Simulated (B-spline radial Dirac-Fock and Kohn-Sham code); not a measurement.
Scattering functions of Cf¹⁷⁺

System: the Cf¹⁷⁺ ion in the configuration [Xe] 4f14 5d10 5f1 6s2.

Input file task.json (cfg lists n, l and occupation; rrms is the nuclear radius in fm):

```json
{"items": [{
  "Z": 98,
  "q": 17,
  "cfg": [[1, 0, 2], [2, 0, 2], [2, 1, 6], [3, 0, 2], [3, 1, 6], [3, 2, 10], [4, 0, 2], [4, 1, 6], [4, 2, 10], [4, 3, 14], [5, 0, 2], [5, 1, 6], [5, 2, 10], [5, 3, 1], [6, 0, 2]],
  "A": 251,
  "rrms": 5.8435,
  "do": ["scatter"],
  "s": [0.0, 0.05, 0.06, 0.08, 0.1, 0.12, 0.15, 0.19, 0.23, 0.29, 0.35, 0.44, 0.54, 0.67, 0.82, 1.02, 1.26, 1.55, 1.92, 2.37, 2.93, 3.62, 4.48],
  "pz": [0, 0.1, 0.14, 0.19, 0.27, 0.38, 0.53, 0.74, 1.0, 1.4, 2.0, 2.8, 3.9, 5.4, 7.6, 11.0, 15.0, 21.0, 29.0, 40.0, 56.0],
  "hv_scatter": [2000, 8047.8, 20000, 30000, 50000, 100000, 200000, 1000000]
}]}
```

Run with: `python xray_run.py task.json out`

Level of theory: Dirac-Fock densities; a radial B-spline solver. f₀ is the Fourier transform of the spherical electron density, S the Waller-Hartree incoherent function, and s = sin θ/λ. The electron scattering factor follows from the Mott-Bethe formula f_e = 0.023934 Å⁻¹·(Z − f₀)/s².

```
s (Å⁻¹)      f₀       S  f_e (Å)
      0  81.000   0.000        –
   0.05  80.686   0.303  165.759
   0.06  80.548   0.435  116.024
   0.08  80.201   0.762   66.562
    0.1  79.760   1.171   43.656
   0.12  79.228   1.652   31.200
   0.15  78.270   2.487   20.987
   0.19  76.722   3.761   14.107
   0.23  74.908   5.148   10.448
   0.29  71.799   7.307    7.456
   0.35  68.386   9.451    5.786
   0.44  63.051  12.560    4.321
   0.54  57.288  15.904    3.342
   0.67  50.599  20.101    2.527
   0.82  44.260  24.617    1.913
   1.02  37.743  30.071    1.386
   1.26  31.791  35.669    0.998
   1.55  26.110  40.931    0.716
   1.92  20.589  46.217    0.503
   2.37  16.299  51.636    0.348
   2.93  13.445  57.290    0.236
   3.62  11.121  62.471    0.159
   4.48   8.531  66.704    0.107
```

f₀ starts at the number of electrons, 81, and has fallen to half at s ≈ 0.94 Å⁻¹. The sum of ⟨r²⟩ over the electrons is 17.13 bohr². For an ion f_e diverges as s goes to zero, because of the net charge.

Values without a named source are computed, but for edge energies of neutral atoms, which are taken from tables.
